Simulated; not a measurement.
One change: `C[O][GeH]([OH])[OH]` becomes `C[O][GeH]([OH])[F]`.

PBE0-D4/def2-TZVP geometries, multiplicity 1. Each molecule was computed in one conformer, which needn't be the lowest.

Scalar relativity is left out up to krypton.

| property | `C[O][GeH]([OH])[OH]` |
| --- | --- |
| HOMO–LUMO gap (ωB97M-V/def2-TZVPP) / eV | 12.71 |
| LUMO energy (B3LYP/def2-TZVPP) / eV | 0.02 |
| HOMO energy (PBE0/def2-TZVPP) / eV | -8.20 |
| HOMO–LUMO gap (PBE/def2-TZVPP) / eV | 5.98 |
| HOMO energy (B3LYP/def2-TZVPP) / eV | -7.96 |
| HOMO energy (ωB97M-V/def2-TZVPP) / eV | -10.64 |

Task: What does the change do to each property? (Best estimate.)

Result: the program gave:
```tsv
property	`C[O][GeH]([OH])[F]`	shift
HOMO–LUMO gap (ωB97M-V/def2-TZVPP) / eV	12.91	0.20
LUMO energy (B3LYP/def2-TZVPP) / eV	-0.16	-0.18
HOMO energy (PBE0/def2-TZVPP) / eV	-8.51	-0.31
HOMO–LUMO gap (PBE/def2-TZVPP) / eV	6.09	0.11
HOMO energy (B3LYP/def2-TZVPP) / eV	-8.26	-0.30
HOMO energy (ωB97M-V/def2-TZVPP) / eV	-10.94	-0.30
```

With PBE0 the HOMO falls by 0.31 eV and the LUMO falls by 0.18 eV, so the gap widens by about 0.13 eV. PBE moves the HOMO by -0.32 eV and ωB97M-V by -0.30 eV.

B3LYP here is the variant with VWN-RPA as its local correlation; programs differ in this.

Positive LUMOs are unbound, so they and the gaps depend on the basis.

Wall times of runs on species here (10 to 11 atoms): PBE0-D4/def2-TZVPP single point (2 runs), 3.7 to 4 s each on 2 to 4 threads; PBE0-D4/def2-TZVP vibrational analysis, 3.4 min on 4 threads. They ran on AMD EPYC 7R13 or Arm Neoverse V1. The hosts were shared, and the program was a development build.
